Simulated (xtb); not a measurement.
The aim was a calculation of OSi, charge +1, doublet, at a GFN2-xTB geometry (a state made from the parent by changing its charge; the spin is typed, not shown lowest), atoms displaced at random by about 0.06 Å a coordinate with xtb with GFN2-xTB.

Input for xtb:
```
$ xtb mol.xyz --gfn 2 --chrg 1 --uhf 1 --opt --alpb dmsso --json

# file mol.xyz
2

Si    -0.05616892    -0.06011489    -0.56445436
O      0.03646083     0.11188622     0.96471851
```

The log (banner, timings and long lists left out):

```
   ID    Z sym.   atoms
    1   14 Si     1
    2    8 O      2

           -------------------------------------------------
          |                Calculation Setup                |
           -------------------------------------------------

########################################################################
[ERROR] Program stopped due to fatal error
-2- Could not setup defaults
-1- solv_model_loadInternalParam: solvent: 'dmsso' is not parametrized
########################################################################
```

**Question.** What went wrong, and how is it mended?

**Answer.** The solvent name is misspelt. The program stops before any SCF cycle: `-1- solv_model_loadInternalParam: solvent: 'dmsso' is not parametrized`. Mend: a solvent from the ALPB list, or none as in the mended run.
```diff
-$ xtb mol.xyz --gfn 2 --chrg 1 --uhf 1 --opt --alpb dmsso --json
+$ xtb mol.xyz --gfn 2 --chrg 1 --uhf 1 --opt --json
```
The mended run converges to -5.23507 Eh.
